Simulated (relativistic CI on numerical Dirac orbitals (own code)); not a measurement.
# Electric-dipole lines of Ra3+

These numbers are calculated, not measured: Dirac-Coulomb-Breit CI, orbitals from a KLI potential per configuration, model QED (radiative potential, 1s self-energy scaled to tabulated hydrogen-like ionisation energies), valence Slater integrals scaled by 0.85, P86 correlation energy added to each configuration (own radial code, finite nucleus).

CI space (outside the closed core [Xe] 4f14 5d10): 6s2 6p5, 6s2 6p4 6d, 6s 6p6, 6s2 6p4 6f, 6s2 6p4 7s, 6s2 6p4 5f, 6s2 6p4 7p, 6s 6p5 6d, 6s2 6p4 8s, 6s2 6p4 7d, 6s2 6p3 5f 6d, 6s2 6p4 8p, 6s 6p5 6f, 6s2 6p4 9s, 6s2 6p4 8d, 6s2 6p4 7f, 6s2 6p4 5g, 6s2 6p4 9p, 6s2 6p3 6d 6f, 6s 6p5 7s, 6s 6p4 7s2, 6s 6p5 7p, 6p6 5f, 6s 6p5 5f, 6s2 6p3 5f 7s, 6s2 6p3 5f 5g, 6s2 6p3 6d2, 6s2 6p2 6d3, 6s2 6p2 6d2 6f, 6s2 6p2 6d2 7s, 6s2 6p2 5f 6d2, 6s2 6p2 6d2 7p, 6p5 6d2, 6p4 6d3, 6p4 6d2 6f, 6p4 6d2 7s, 6p4 5f 6d2, 6p4 6d2 7p. Double excitations out of closed p, d and f shells are left out; levels of such configurations are missing from the list, as are those of other unlisted configurations, and high levels can miss mixing partners. These lack a partner that the ground configuration has and come out too high: 6s 6p5 6d, 6s2 6p4 8s, 6s2 6p4 7d, 6s2 6p4 8p, 6s 6p5 6f.

```
λ vac (nm)                     Lower                        Upper   A (s⁻¹)  E lower (cm⁻¹)  E upper (cm⁻¹)
    40.293       6s2 6p5 2P°_3/2 [1]       6s2 6p4 7d 2D_5/2 [90]  1.06e+10               0          248183
    40.384       6s2 6p5 2P°_3/2 [1]       6s2 6p4 7d 2D_3/2 [88]  1.24e+10               0          247623
    47.041       6s2 6p5 2P°_3/2 [1]       6s2 6p4 6d 2P_1/2 [57]  4.27e+10               0          212581
    47.739       6s2 6p5 2P°_3/2 [1]       6s2 6p4 7s 2D_3/2 [55]  9.65e+09               0          209472
    47.763       6s2 6p5 2P°_1/2 [2]      6s2 6p4 6d 2D_3/2 [111]  2.57e+10           48913          258279
    48.701       6s2 6p5 2P°_3/2 [1]       6s2 6p4 6d 2D_5/2 [51]  2.94e+10               0          205334
    49.162       6s2 6p5 2P°_3/2 [1]       6s2 6p4 6d 2P_3/2 [50]  1.82e+10               0          203410
    55.155       6s2 6p5 2P°_1/2 [2]       6s2 6p4 6d 2S_1/2 [71]  3.87e+10           48913          230220
    58.778     6s2 6p4 6d 4D_7/2 [6]    6s2 6p3 6d2 2G°_9/2 [255]  1.16e+10          137692          307824
    59.512       6s2 6p5 2P°_1/2 [2]       6s2 6p4 6d 2D_3/2 [63]  2.19e+10           48913          216947
    59.775    6s2 6p4 6d 2D_5/2 [19]    6s2 6p3 6d2 4G°_7/2 [336]  1.24e+10          161280          328575
    60.453     6s2 6p4 6d 2F_7/2 [9]    6s2 6p3 6d2 2G°_9/2 [255]  7.23e+09          142407          307824
    61.425   6s2 6p4 5f 4F°_7/2 [15]   6s2 6p3 5f 6d 4G_9/2 [316]  5.76e+09          159232          322033
    61.503   6s2 6p4 5f 4F°_9/2 [17]  6s2 6p3 5f 6d 4G_11/2 [323]  4.43e+09          160929          323522
    61.634     6s2 6p4 6d 4F_9/2 [7]   6s2 6p3 6d2 2H°_11/2 [227]  7.06e+09          140939          303186
    62.004       6s2 6p5 2P°_3/2 [1]       6s2 6p4 6d 2D_5/2 [19]  1.26e+10               0          161280
    62.276     6s2 6p4 6d 4D_5/2 [4]    6s2 6p3 6d2 4D°_7/2 [190]  3.12e+09          135884          296459
    62.359       6s2 6p5 2P°_3/2 [1]       6s2 6p4 6d 2D_3/2 [16]  1.64e+10               0          160361
    63.282     6s2 6p4 6d 2F_7/2 [9]    6s2 6p3 6d2 4G°_9/2 [212]  6.08e+09          142407          300429
    63.764  6s2 6p4 5f 4G°_11/2 [20]  6s2 6p3 5f 6d 4H_13/2 [315]  5.99e+09          164536          321364
    88.479     6s2 6p4 6d 4D_5/2 [4]      6s2 6p4 6f 4F°_7/2 [91]  1.46e+09          135884          248906
    89.251     6s2 6p4 6d 4D_7/2 [6]      6s2 6p4 6f 4F°_9/2 [93]  2.05e+09          137692          249736
    91.533     6s2 6p4 6d 4F_9/2 [7]     6s2 6p4 6f 4G°_11/2 [96]  2.54e+09          140939          250188
    92.802     6s2 6p4 6d 2F_7/2 [9]      6s2 6p4 6f 2G°_9/2 [95]  2.41e+09          142407          250162
    180.87     6s2 6p4 6d 4F_9/2 [7]      6s2 6p4 7p 4D°_7/2 [42]  7.19e+08          140939          196227
    211.66   6s2 6p4 7p 2D°_5/2 [41]       6s2 6p4 7d 2F_7/2 [81]  1.08e+09          195677          242922
    211.74    6s2 6p4 7s 4P_5/2 [11]      6s2 6p4 7p 4D°_7/2 [42]  7.22e+08          148999          196227
    213.69   6s2 6p4 7p 4D°_7/2 [42]       6s2 6p4 7d 4F_9/2 [83]  1.32e+09          196227          243023
    358.19   6s2 6p4 6f 2G°_9/2 [95]     6s2 6p4 5g 2H_11/2 [127]  5.51e+08          250162          278081
    358.47  6s2 6p4 6f 4G°_11/2 [96]     6s2 6p4 5g 4H_13/2 [128]  5.94e+08          250188          278084
```

Terms are leading LS components. Brackets give the number of a level in order of energy, since labels repeat. The list gives strong lines, with weight on those to low levels, without lines whose two gauges differ by over a factor of 2.5, among the lowest 348 of 8626 levels, so that lines to higher ones, which can be the strongest, are missing, and without lines across small gaps between configurations, and without 29 lines that miss the measured interval by over 3.5 %, start from a term whose rates miss tabulated ones by over 60 %, have gauges far apart or, lacking measured levels, span too small a gap for the errors found; lines with a level outside our table were not tested and can miss by more. Levels whose partners in the same complex of configurations lie outside the list can be far off, and so can their lines. Rates are taken at the computed energies, electric ones in the length gauge.

For a near-neutral ion this model can misplace configurations by up to about 10,000 cm⁻¹ (more where the count of f electrons changes) and terms by 10 to 25 % of their spread. Rates follow the energies as ν³ (E1, M1) or ν⁵ (E2), so they and the lifetimes can be off by large factors. The fine structure of a lone outer electron comes out too small, for d and f at times inverted, and misplaced configurations move strength between like terms.

LS names give the leading component of a level, which can be under half, so a name can repeat, a term be missing and a line seem to break the LS rules.

Timing: the run behind this took 15 s (wall time) on one thread of Arm Neoverse V1. The host was shared, so the time is rough.
